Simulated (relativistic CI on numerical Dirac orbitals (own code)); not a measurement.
Radial Dirac CI calculation of Fl II.

Command:

```sh
python run_levels.py task.json out
```

Input:

```
atom Fl  Z=114  charge=1  electrons=113
nucleus A=290  rms_radius_fm=6.1036
hamiltonian dirac-coulomb  breit=on  qed=on  c_scale=1
orbitals kli  potential=per-configuration
slater_scale 0.6
correlation none
mixing on
grid step=0.04 r_max=196.9
scf mixing=0.4 start=green max_iterations=150 tolerance=2e-08 node_fill=0.5
configurations
  [Rn] 5f14 6d10 7s2 7p
  [Rn] 5f14 6d10 7s2 7d
  [Rn] 5f14 6d10 7s2 8s
end
```

Output:

```
SCF 1: [Rn] 5f14 6d10 7s2 7p
 iter      energy (Ha)   residual   last orbital (Ha)
    1    -49663.960403   3.37e+00     -0.72694
    2    -49709.323112   1.56e+00     -0.44348
    3    -49714.289198   6.25e-01     -0.40501
    4    -49715.320811   9.45e-02     -0.41248
    5    -49715.274505   3.47e-02     -0.40615
    6    -49715.275028   1.27e-02     -0.40172
    7    -49715.291408   3.60e-03     -0.40363
    8    -49715.288228   4.25e-04     -0.40313
    9    -49715.287844   1.40e-04     -0.40303
   10    -49715.287977   2.39e-06     -0.40305
   11    -49715.287974   1.28e-06     -0.40305
   12    -49715.287973   4.34e-08     -0.40305
   13    -49715.287973   3.67e-09     -0.40305
SCF 2: [Rn] 5f14 6d10 7s2 7d
 iter      energy (Ha)   residual   last orbital (Ha)
    1    -49664.220977   3.36e+00     -0.27475
    2    -49709.031822   1.56e+00     -0.20933
    3    -49714.026308   6.23e-01     -0.19806
    4    -49715.039832   8.62e-02     -0.19543
    5    -49714.992365   3.25e-02     -0.19438
    6    -49714.999503   1.21e-02     -0.19352
    7    -49715.015002   3.28e-03     -0.19370
    8    -49715.010822   8.88e-04     -0.19362
    9    -49715.011867   1.75e-05     -0.19363
   10    -49715.011849   1.42e-05     -0.19363
   11    -49715.011834   2.71e-06     -0.19363
   12    -49715.011832   2.36e-08     -0.19363
   13    -49715.011832   1.72e-08     -0.19363
SCF 3: [Rn] 5f14 6d10 7s2 8s
 iter      energy (Ha)   residual   last orbital (Ha)
    1    -49664.352306   3.36e+00     -0.37254
    2    -49709.102375   1.56e+00     -0.29233
    3    -49714.108243   6.18e-01     -0.27480
    4    -49715.121007   8.88e-02     -0.27154
    5    -49715.071708   3.23e-02     -0.26992
    6    -49715.076309   1.14e-02     -0.26860
    7    -49715.090870   3.04e-03     -0.26891
    8    -49715.087056   7.05e-04     -0.26879
    9    -49715.087912   1.72e-05     -0.26880
   10    -49715.087930   1.28e-05     -0.26880
   11    -49715.087915   2.01e-06     -0.26880
   12    -49715.087914   1.81e-08     -0.26880
orbital energies (Ha): 6s -6.1323  6p1/2 -4.6291  6p3/2 -2.7578  6d3/2 -1.0416  6d5/2 -0.8899  7s -0.8962  7p1/2 -0.5742  7p3/2 -0.4031
configuration averages (Ha): Dirac-Coulomb, Breit, QED
  7p                          -49715.287973   85.473330   60.700048
  7d                          -49715.011832   85.472367   60.699967
  8s                          -49715.087914   85.472577   60.700260
levels: no., configuration, term, J, E (cm-1), weight
   1 7p                     2P*  1/2              0.0  1.00
   2 7p                     2P*  3/2          46297.8  1.00
   3 8s                     2S   1/2          74654.5  1.00
   4 7d                     2D   3/2          90638.2  1.00
   5 7d                     2D   5/2          91644.7  1.00
lowest total energy -49569.255228 Ha
end: converged
```

Against the reference input this run has: grid step 0.04, node fill of the KLI weights 0.5, Slater scale 0.6. The reference run ends at -49569.260932 Ha with Breit and QED terms.

With so few configurations and no correlation, terms lie too far apart (by 10 to 50 % or more near neutrality), their order can be wrong, and levels of other configurations are missing.
